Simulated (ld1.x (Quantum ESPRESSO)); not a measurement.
## PBE PAW dataset for Pu (Z = 94), fully relativistic all-electron reference.

| Quantity | Value |
| --- | --- |
| Element | plutonium (Pu) |
| Generator | ld1.x (Quantum ESPRESSO) 7.5 |
| Type | PAW |
| Functional | PBE |
| Relativity | fully relativistic |
| Frozen core | [Xe] 4f14 5d10 |
| Valence charge | 16 |
| Reference configuration | 5f6 6s2 6p6 6d0 7s0 7p0 (charge +2) |
| Partial waves | 6s (bound): rcut 2.15, rcutus 2.30 bohr; 7s (bound, empty): rcut 2.15, rcutus 2.30 bohr; 6p (bound): rcut 2.70, rcutus 3.70 bohr; 7p (bound, empty): rcut 2.70, rcutus 3.70 bohr; 6d (bound, empty): rcut 0.80, rcutus 0.90 bohr; 6d channel at 0.4 Ry: rcut 0.80, rcutus 0.90 bohr; 5f (bound): rcut 1.35, rcutus 1.60 bohr; 5f channel at 0.85 Ry: rcut 1.35, rcutus 1.60 bohr |
| Local potential | all-electron potential smoothed inside 2.65 bohr (lloc = -1) |
| Core correction | Bessel-smoothed model core inside 0.98 bohr |
| Augmentation charge | BESSEL, radius 0.60 bohr |

Open shells are filled in proportion to 2j + 1 (rel_dist='average').

All-electron outer shells of the reference configuration (PBE, scalar-relativistic, ld1.x):

```json
{"shell": "5p", "level (eV)": "-236.20", "outermost node (bohr)": "0.39", "outermost maximum (bohr)": "0.67"}
{"shell": "5d", "level (eV)": "-119.20", "outermost node (bohr)": "0.41", "outermost maximum (bohr)": "0.76"}
{"shell": "6s", "level (eV)": "-62.41", "outermost node (bohr)": "0.75", "outermost maximum (bohr)": "1.29"}
{"shell": "6p", "level (eV)": "-35.74", "outermost node (bohr)": "0.85", "outermost maximum (bohr)": "1.56"}
{"shell": "5f", "level (eV)": "-15.21", "outermost node (bohr)": "0.42", "outermost maximum (bohr)": "0.99"}
{"shell": "7s", "level (eV)": "-14.60", "outermost node (bohr)": "1.68", "outermost maximum (bohr)": "3.18"}
{"shell": "6d", "level (eV)": "-13.14", "outermost node (bohr)": "1.03", "outermost maximum (bohr)": "2.27"}
{"shell": "7p", "level (eV)": "-9.71", "outermost node (bohr)": "2.11", "outermost maximum (bohr)": "4.08"}
```

Results:

| Item | Value |
| --- | --- |
| Configuration tests | test run stopped at test 1 of 7 (negative rho) |

The ghost test of this file was not conclusive. The 6d radius (0.90 bohr) lies inside the outermost node of the all-electron wave (1.03 bohr), which a nodeless pseudo-wave cannot match soundly.

Generation and tests took about 4.2 s on one core of a shared server CPU.
